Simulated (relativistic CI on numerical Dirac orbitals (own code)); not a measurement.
**One change at a time: Ra15+**

Base calculation: Dirac-Coulomb-Breit CI, orbitals from a KLI potential per configuration, a model potential for QED, unscaled Slater integrals.

CI space (outside the closed core [Kr] 4d10 4f14): 5s2.5p6.5d5, 5s2.5p6.5d4.5f, 5s2.5p5.5d6, 5s2.5p6.5d4.6s, 5s2.5p6.5d4.6p, 5s2.5p6.5d4.5g, 5s.5p6.5d6, 5s2.5p5.5d5.5f, 5s2.5p6.5d3.5f.6s, 5s2.5p6.5d3.6s.6p, 5s2.5p6.5d4.6d, 5s2.5p5.5d5.5g, 5s.5p6.5d5.5f, 5s2.5p6.5d4.7s, 5s2.5p6.5d3.6s2, 5s2.5p6.5d2.5f.6s2, 5s2.5p6.5d2.6s2.6p, 5s2.5p6.5d2.5g.6s2, 5s2.5p6.5d3.6p2, 5s2.5p6.5d2.5f.6p2, 5s2.5p6.5d2.6s.6p2, 5s2.5p6.5d2.6p3, 5s2.5p6.5d2.5g.6p2, 5p6.5d7, 5p5.5d8. Double excitations out of closed p, d and f shells are left out; levels of such configurations are missing from the list, as are those of other unlisted configurations, and high levels can miss mixing partners. These lack a partner that the ground configuration has and come out too high: 5s2.5p5.5d5.5f, 5s2.5p5.5d5.5g.

Variants: (1) P86 correlation estimate; (2) only the first configuration; (3) one mean potential for all configurations. Shifts of the energy above 5s2.5p6.5d5 6S_5/2, in cm⁻¹, for the lowest level and the first level of each name with at least 55 % of one term (blank where a level changes its place among those of its configuration and J or its character, or is not in the variant):

| Level | Base | Δ(1) | Δ(2) | Δ(3) |
| --- | --- | --- | --- | --- |
| 5s2.5p6.5d5 6S_5/2 | 0 | 0 | 0 | 0 |
| 5s2.5p6.5d5 4D_1/2 | 110371 | +9 | +1349 | -124 |
| 5s2.5p6.5d5 2I_13/2 | 111424 | +11 | +3902 | -119 |
| 5s2.5p6.5d5 2G_7/2 | 129638 | +16 | +3042 | -134 |
| 5s2.5p6.5d5 4F_5/2 | 133713 | +7 | +41 | -139 |
| 5s2.5p6.5d5 2G_9/2 | 156276 | +14 | +1832 | -154 |
| 5s2.5p6.5d5 2H_11/2 | 173618 | +5 | +1406 | -190 |
| 5s2.5p6.5d5 2P_3/2 | 184766 | +24 | +1722 | -171 |
| 5s2.5p6.5d5 2P_1/2 | 215868 | +25 | +2109 | -214 |
| 5s2.5p6.5d4.6s 6D_3/2 | 637864 | +7484 |  | -832 |
| 5s2.5p6.5d4.6s 6D_5/2 | 655858 | +7484 |  | -817 |
| 5s2.5p6.5d4.6s 4H_11/2 | 712579 | +7486 |  | -723 |
| 5s2.5p5.5d6 6F°_11/2 | 718883 | +1043 |  | -938 |
| 5s2.5p6.5d4.6s 4H_13/2 | 719304 | +7486 |  | -714 |

At this charge energies of transitions that change n are usually good to better than 1 %, and those within a shell (Δn = 0) to a few per cent. Terms inside the open d or f shell come out 10 to 20 % too wide with unscaled integrals. Levels and lines within the n = 5 or 6 shells can be off by up to 10 % or somewhat more, and those that change n by about 2 %, since core polarisation is missing.

Ionisation energy from the two ground configurations alone: base 323.612 eV; P86 correlation estimate 325.362 eV. The NIST ASD value (theoretical) is 324 eV.

LS names give the leading component of a level, which can be under half, so a name can repeat, a term be missing and a line seem to break the LS rules.

Timing: 4 timed runs behind this took 0.11 to 20 s of wall time each, on one thread of Arm Neoverse V1. The hosts were shared with other jobs.
